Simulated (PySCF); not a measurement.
**Stationary points of ThS2**

Computed with B3LYP/[Th Stuttgart RSC 1997 with ECP60, S def2-SVP], scalar-relativistic core potentials, density fitting, no spin–orbit coupling, PySCF.

Relaxations began from a few typed shapes. The search is not exhaustive: other isomers or separated fragments can lie lower, and high-lying points may rest on an excited occupation.

```tsv
spin	group	bonds	angles	imaginary modes (cm⁻¹)	ΔE (kJ/mol)	ΔE with ZPE (kJ/mol)
singlet	C2v	Th–S 2.421 Å (×2)	S–Th–S 112.1°	none	0.0	0.0
singlet	D∞h	Th–S 2.461 Å (×2)	S–Th–S 180.0°	95i, 95i	73.4	–
singlet (closed shell, unstable to spin polarisation)	C2v	S–S 2.148 Å, Th–S 2.580 Å (×2)	S–S–Th 65.4° (×2), S–Th–S 49.2°	none	230.6	231.1
```

The lowest minimum found is the singlet C2v: Th–S 2.421 Å (×2); S–Th–S 112.1°.

Formally Th is in oxidation state +4, with 0 electrons left for the f, d and s shells; the Mulliken f population is 0.78.

For the lowest minimum: spin–orbit coupling, left out here, can matter for elements this heavy.

Run times: 3 timed runs behind this (inputs of 3 atoms) needed 19 to 30 s of wall time each, on 4 threads (processor not recorded).
